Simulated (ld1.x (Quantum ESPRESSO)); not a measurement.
# PBE PAW dataset for indium, scalar-relativistic all-electron reference.

```json
{"Element": "indium", "Generator": "ld1.x (Quantum ESPRESSO) 7.5", "Type": "PAW", "Functional": "PBE", "Relativity": "scalar-relativistic", "Frozen core": "[Kr] 4d10", "Valence charge": "3", "Reference configuration": "5s2 5p1", "Partial waves": "5s (bound): rcut 1.55, rcutus 1.65 bohr; 5s channel at 1.6 Ry: rcut 1.55, rcutus 1.65 bohr; 5p (bound): rcut 2.40, rcutus 3.20 bohr; 5p channel at 0.5 Ry: rcut 2.40, rcutus 3.20 bohr; 5d channel at 0.35 Ry: rcut 2.75, rcutus 3.60 bohr; 5d channel at 3.1 Ry: rcut 2.75, rcutus 3.60 bohr", "Local potential": "all-electron potential smoothed inside 1.80 bohr (lloc = -2)", "Core correction": "a·sin(br)/r model core inside 0.85 bohr", "Augmentation charge": "PSQ, inside the norm-conserving radii"}
```

All-electron outer shells of the reference configuration (PBE, scalar-relativistic, ld1.x):

```tsv
shell	level (eV)	outermost node (bohr)	outermost maximum (bohr)
4p	-78.13	0.42	0.82
4d	-18.62	0.40	0.94
5s	-8.21	1.02	2.16
5p	-2.52	1.14	2.85
```

**Question.** Does the generator finish with these settings?

**Answer.** No. ld1.x (Quantum ESPRESSO) 7.5 stopped with "new_paw_hamiltonian: negative rho": the spherical valence density built from the smooth waves and the augmentation charge turned negative at some radius.

The run behind this lasted 0.18 s of wall time on one thread (processor not recorded).
